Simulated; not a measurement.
Species: the berkelium ion Bk2+. Configuration: [Rn] 5f9 (the NIST ground configuration). Calculated with a radial shooting solver on a logarithmic mesh with Libxc functionals: non-relativistic Kohn-Sham, LB94 model potential, spin-polarised, spherical densities, point nucleus; open shells are filled with parallel spins first (spin-orbit coupling, left out, can overturn this in heavy ions); relativity is left out, which matters for an element this heavy.

Normalised radial functions P(r) = r R(r), r in bohr:

r	6p down
0.001116	0.0011
0.00131	0.0014
0.001525	0.0019
0.001775	0.0026
0.002067	0.0035
0.002425	0.0047
0.002823	0.0062
0.003287	0.0083
0.003827	0.0109
0.004491	0.0145
0.005228	0.0190
0.006086	0.0246
0.007085	0.0318
0.008314	0.0411
0.009679	0.0520
0.01127	0.0649
0.01312	0.0799
0.01539	0.0976
0.01792	0.1154
0.02086	0.1329
0.02429	0.1481
0.0285	0.1585
0.03318	0.1593
0.03863	0.1473
0.04497	0.1188
0.05277	0.0688
0.06143	0.0036
0.07152	-0.0726
0.08326	-0.1477
0.09771	-0.2062
0.1137	-0.2218
0.1324	-0.1825
0.1542	-0.0851
0.1809	0.0618
0.2106	0.2043
0.2452	0.2981
0.2854	0.2980
0.3349	0.1760
0.3899	-0.0309
0.4539	-0.2593
0.5285	-0.4220
0.6202	-0.4443
0.722	-0.2986
0.8405	-0.0232
0.9785	0.3067
1.148	0.6168
1.337	0.8087
1.556	0.8760
1.812	0.8297
2.126	0.6932
2.475	0.5224
2.881	0.3510
3.354	0.2076
3.936	0.1022
4.582	0.0440
5.335	0.0157
6.21	0.0045
7.288	0.0009
8.484	0.0002

6p down: eigenvalue -40.291 eV, 4 radial nodes at r = 0.0619, 0.170, 0.382, 0.850 bohr, <r> = 1.79 bohr, 90 % of the charge inside 2.60 bohr.

Run time: the run behind this needed 0.36 s on one thread (processor not recorded).
